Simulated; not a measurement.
Results of a calculation; reference values are marked as such.
Species: Bi. Configuration: [Xe] 4f14 5d9 6s2 6p4 (not the ground configuration).

Code: a radial shooting solver on a logarithmic mesh with Libxc functionals. Model: scalar-relativistic Kohn-Sham, HCTH/407, spin-polarised, spherical densities, point nucleus; open shells are filled with parallel spins first (spin-orbit coupling, left out, can overturn this in heavy ions).

Energy parts (eV):
total: -586184.70
kinetic: 665059.21
electron-nucleus: -1464928.49
Hartree: 224750.60
exchange-correlation: -11066.02

Orbitals (lengths in bohr, moments of r in powers of bohr; <r^-3> diverges for s and p1/2):
orbital  occ.  eigenvalue (eV)      <r^2>       <r^4>  <r^-3>   <1/r>
1s up       1        -90672.56  0.0003461   3.326e-07       -   103.4
1s down     1        -90672.52  0.0003461   3.326e-07       -   103.4
2s up       1        -16309.68   0.005241  0.00004773       -   24.28
2s down     1        -16309.54   0.005241  0.00004773       -   24.28
2p up       3        -13955.20   0.004485  0.00003995   31040   21.22
2p down     3        -13955.07   0.004485  0.00003995   31040   21.22
3s up       1        -3944.706    0.03367    0.001708       -   8.996
3s down     1        -3944.622    0.03367    0.001707       -   8.996
3p up       3        -3272.028    0.03499    0.001917    7241   8.112
3p down     3        -3271.936    0.03499    0.001916    7241   8.112
3d up       5        -2597.526    0.02897    0.001469   873.1   7.609
3d down     5        -2597.405    0.02897    0.001469   873.1   7.609
4s up       1        -911.4970     0.1602     0.03691       -   3.883
4s down     1        -911.3514     0.1602     0.03690       -   3.883
4p up       3        -690.9302     0.1838     0.04970    1797   3.483
4p down     3        -690.7895     0.1838     0.04967    1797   3.483
4d up       5        -439.1540     0.2052     0.06605   192.3   3.136
4d down     5        -438.9885     0.2051     0.06597   192.4   3.137
5s up       1        -164.9713     0.7668      0.8399       -   1.652
5s down     1        -164.1332     0.7655      0.8370       -   1.654
4f up       7        -161.4564     0.2304      0.1021   39.65   2.753
4f down     7        -161.2458     0.2300      0.1016   39.68   2.754
5p up       3        -102.5920     0.9973       1.464   349.3   1.420
5p down     3        -101.6372     0.9952       1.456   350.4   1.422
5d up       5         -32.6906      1.671       4.624   25.64   1.089
5d down     4         -31.5669      1.655       4.515   25.84   1.093
6s up       1         -17.3137      4.922       36.80       -  0.6153
6s down     1         -15.6453      4.923       37.65       -  0.6192
6p up       3          -6.3167      8.997       135.0   32.35  0.4534
6p down     1          -4.7615      10.54       201.1   29.44  0.4314

The highest occupied level is 6p down at -4.761 eV. The density falls to 0.001 e/bohr^3 at r = 4.75 bohr. Summed over all electrons, <r^2> = 77.17 bohr^2, which gives a Langevin (diamagnetic) susceptibility term of -61.1 x 10^-6 cm^3/mol. Spin moment in Bohr magnetons: 3.

Cost: the calculation behind this took 0.5 s of wall time on one thread (processor not recorded).
